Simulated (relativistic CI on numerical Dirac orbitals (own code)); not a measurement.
These numbers are calculated, not measured: Dirac-Coulomb-Breit CI, separate exchange-only KLI orbitals for each configuration, model QED (radiative potential, 1s self-energy scaled to tabulated hydrogen-like ionisation energies up to Z = 110 and extrapolated), unscaled Slater integrals (own radial code, finite nucleus).

The strongest absorption lines from the ground level of an ion, among the configurations computed and to levels below about 105 eV (vacuum wavelength in Å, gf): 123.05 (4.5), 129.17 (6), 183.42 (1.3), 187.09 (1.2), 197.51 (19), 198.71 (1.7), 202.88 (10), 208.75 (2.7).

Task: Which ion is it?
A. Mc13+
B. Rg9+
C. Mt7+
D. Nh11+

Result: B. Rg9+ has 102 electrons and the ground level 6p⁶6d² ³F2; the strongest line goes to 6p⁵6d³ ³G°3. The pattern of lines fixes the number of electrons, and along that sequence the line energies rise steadily with the charge (about as its square where n changes within one kind of shell, about linearly where n is kept but much faster in heavy ions where fine structure, which grows about as Z⁴, sets the gap, and irregularly where shells cross), which fixes Z. Configurations outside the model, such as inner-shell arrays, can give stronger lines. At this charge energies of transitions that change n are usually good to better than 1 %, and those within a shell (Δn = 0) to a few per cent. Terms inside the open d or f shell come out 10 to 20 % too wide with unscaled integrals. Levels and lines within the n = 5 or 6 shells can be off by up to 10 % or somewhat more, and those that change n by about 2 %, since core polarisation is missing.

LS names give the leading component of a level, which can be under half, so a name can repeat, a term be missing and a line seem to break the LS rules.

Run time: the run behind this took 3.6 s of wall time on one thread of Arm Neoverse N1. The host was shared with other jobs.
